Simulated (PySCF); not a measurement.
Positional isomers: styrene trifluoromethyl. Gas-phase values, no solvent. One relaxed conformer stands for each flexible species; it need not be the lowest. Strings in code marks are SMILES.

The vertical ionisation energy (Delta-SCF) from two functionals at the same geometries (PBE0-D3(BJ)/def2-SVP), both in PySCF: PBE-D3(BJ)/def2-TZVP and PBE0-D3(BJ)/def2-TZVP. Delta-SCF ions had no search for a lower state. 

```tsv
species	PBE-D3(BJ)/def2-TZVP (eV)
`C=Cc1ccc(C(F)(F)F)cc1` (C–C–C–C torsion 179°)	8.59
`C=Cc1cccc(C(F)(F)F)c1` (C–C–C–C torsion 180°)	8.57
`C=Cc1ccccc1C(F)(F)F` (C–C–C–C torsion 27°)	8.61
`FC(F)(F)/C=C/c1ccccc1` (C–C–C–C torsion 180°)	8.63
`c1ccccc1/C=C\C(F)(F)F` (C–C–C–C torsion 152°)	8.65
```

Task: What does PBE0-D3(BJ)/def2-TZVP give for each?

Result: 
- `C=Cc1ccc(C(F)(F)F)cc1` (C–C–C–C torsion 179°): 8.70
- `C=Cc1cccc(C(F)(F)F)c1` (C–C–C–C torsion 180°): 8.66
- `C=Cc1ccccc1C(F)(F)F` (C–C–C–C torsion 27°): 8.71
- `FC(F)(F)/C=C/c1ccccc1` (C–C–C–C torsion 180°): 8.75
- `c1ccccc1/C=C\C(F)(F)F` (C–C–C–C torsion 152°): 8.77
Over these rows, drawn at random from the members with no instability flagged (it was tested for open shells, ions and some series alone), PBE minus PBE0-D3(BJ): mean -0.11 eV, from -0.12 eV to -0.08 eV.
